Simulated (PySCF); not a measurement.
**EPR parameters of C6H5N2O**

C₆H₅N₂O (doublet state).
Atom-mapped SMILES: `[H]/[N:9]=[CH:8]\[C:7]1=[CH:6][O:5][CH2:4][C:3]1[C:2]#[N:1]` (hydrogens: H10, H11 on C4; H12 on C6; H13 on C8; H14 on N9)

Geometry (GFN2-xTB, Å), atoms numbered from 1 in this order:
```
atom  x, y, z in Å
N1    -1.2030    2.2799   -2.0803
C2    -1.0008    1.4060   -1.3520
C3    -0.7588    0.3659   -0.4851
C4    -1.7884   -0.6120   -0.0053
O5    -1.0841   -1.4931    0.8621
C6     0.1965   -1.1057    0.9035
C7     0.4648   -0.0017    0.1238
C8     1.7430    0.6774   -0.0583
N9     2.8555    0.3916    0.4542
H10   -2.2391   -1.1987   -0.8183
H11   -2.6059   -0.1380    0.5561
H12    0.8466   -1.6911    1.5272
H13    1.7143    1.5367   -0.7230
H14    2.8588   -0.4177    1.0734
```

The hyperfine couplings belong to this conformer and change with its torsions.

Computed, not measured: UKS B3LYP, pcH-1 on C H N O, non-relativistic, mean-field spin-orbit, GIAO (PySCF 2.14.0). Isolated species at its GFN2-xTB geometry (one conformer only). Couplings are sensitive to structure, and on GFN2-xTB geometries they can be far from those on DFT ones. No stability test was run, so a lower SCF solution isn't excluded. ⟨S²⟩ is 0.774 where a pure state has 0.75.

```json
{"g1, g2, g3": "2.00215, 2.00377, 2.00403", "g_iso": "2.00332", "Form of g": "close to axial: the two nearest values differ by 14 % of g3 − g1", "⟨S²⟩": "0.7744 (exact 0.7500)", "α and β electrons": "32, 31", "Total energy": "-416.30246 Eh"}
```

Hyperfine couplings atom by atom, in G; T1 to T3 are the principal values of the dipolar part; ρ(0) is the spin density at the nucleus (MHz turned into gauss with g_iso; 10 G = 1 mT):

```
atom  isotope  a_iso     T1     T2    T3  Mulliken spin population  ρ(0) (bohr⁻³)
  N1      14N    2.2   -4.4   -3.3   7.7                      0.25         0.0189
  C2      13C  -14.6   -4.4   -0.6   5.0                     -0.14        -0.0365
  C3      13C   17.2  -16.3  -15.8  32.1                      0.53         0.0428
  C4      13C  -10.5   -0.2    0.1   0.2                     -0.06        -0.0263
  O5      17O   -5.5  -16.4    7.9   8.6                      0.10         0.0255
  C6      13C   11.3  -12.1  -11.6  23.7                      0.38         0.0283
  C7      13C  -11.7   -5.1    2.4   2.7                     -0.14        -0.0291
  C8      13C    1.4   -0.6   -0.2   0.8                      0.02         0.0035
  N9      14N   -0.4   -1.0    0.4   0.5                     -0.03        -0.0032
 H10       1H   38.4   -1.2   -0.3   1.6                      0.05         0.0241
 H11       1H   38.4   -1.2   -0.3   1.6                      0.05         0.0241
 H12       1H  -10.5   -5.9   -0.4   6.4                     -0.02        -0.0066
 H13       1H   -0.7   -0.6   -0.2   0.8                      0.00        -0.0004
 H14       1H    0.7   -1.2   -0.5   1.6                      0.00         0.0005
```

The largest Mulliken spin populations are on C3 (+0.53), C6 (+0.38), N1 (+0.25) and C7 (-0.14). Three atoms exceed +0.15. The positive populations add up to 1.38 and the negative ones to -0.38, together 2S = 1. The angles at C3 add up to 360.0°, so it is planar.

The SMILES `[H]/N=C\C1=COC[C]1C#N` draws the unpaired electron on C3, whose computed spin population is only +0.53.

Axes: g2 points within 6° of the C3–C4 bond and g3 points within 12° of the C3–C7 bond.

Under fast tumbling the dipolar parts average out, and these isotropic splittings remain: 2 × 1H (H10/H11, I = 1/2, 3 lines) with 3.84 mT, 1 × 1H (H12, I = 1/2, 2 lines) with 1.05 mT, 1 × 14N (N1, I = 1, 3 lines) with 0.22 mT, 1 × 1H (H14, I = 1/2, 2 lines) with 0.07 mT, 1 × 1H (H13, I = 1/2, 2 lines) with 0.07 mT and 1 × 14N (N9, I = 1, 3 lines) with 0.04 mT.

Nuclei that the bonding pattern makes equivalent are averaged, as if the motion that swaps them (rotation, inversion, ring flip) were fast.

The 17O coupling of O5 (-15.4 MHz) shows only in satellite lines or after enrichment, since that isotope makes up about 0.038 % of natural oxygen.

The 13C coupling of C3 (48.1 MHz) shows only in satellite lines or after enrichment, since that isotope makes up about 1.07 % of natural carbon.

The spin density at the nucleus, in bohr⁻³, is negative for C2 (-0.0365), C7 (-0.0291) and C4 (-0.0263), for instance. A restricted open-shell determinant has no negative spin density anywhere; here it arises because α and β orbitals differ (spin polarisation).

Cost: the PySCF run behind this (14 atoms in its input) took 2.7 min of wall time on one thread of AMD EPYC, with a peak memory of 1.1 GiB. The host was shared, so the time is rough.
